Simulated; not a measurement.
Isomers of CH7BOSi, relaxed with PBE0-D4/def2-TZVP; electronic energies, one conformer each and not always the lowest. Functionals use def2-TZVPP; CBS adds triple-zeta CCSD(T) − MP2 to the MP2 limit of def2-TZVPP and def2-QZVPP.

Order them by energy at frozen-core CCSD(T)/CBS, lowest first. (An estimate is asked.)
A. `BOC[SiH3]`
B. `BCO[SiH3]`
C. `B[SiH2]OC`
D. `BO[SiH2]C`
E. `CB(O)[SiH3]`
F. `BC(O)[SiH3]`

D (0.0 kcal/mol), E (24.5 kcal/mol), A (47.8 kcal/mol), B (58.6 kcal/mol), C (64.3 kcal/mol), F (79.3 kcal/mol).

How do PBE0-D4, r2SCAN-D4, B3LYP-D4, MP2/CBS(def2) place them (kcal/mol, against `BO[SiH2]C`)? (Best estimate.)

The program gave:
```tsv
isomer	PBE0-D4	r2SCAN-D4	B3LYP-D4	MP2/CBS(def2)
`BCO[SiH3]`	57.1	58.2	57.3	60.4
`BOC[SiH3]`	45.4	47.2	46.0	50.1
`BC(O)[SiH3]`	74.7	76.9	78.4	81.6
`B[SiH2]OC`	62.4	64.1	63.4	67.3
`CB(O)[SiH3]`	20.1	22.3	24.1	26.7
```

B3LYP here is the variant with VWN-RPA as its local correlation; programs differ in this.

Wall times of runs on species here (11 atoms): PBE0-D4/def2-TZVPP single point (6 runs), 1.4 to 4.1 s each; CCSD(T)/def2-TZVPP single point (6 runs), 98 s to 7.9 min each. They ran on 2 threads of various AMD EPYC, Arm Neoverse and Intel Xeon processors. The hosts were shared with other jobs. The program was a development build.
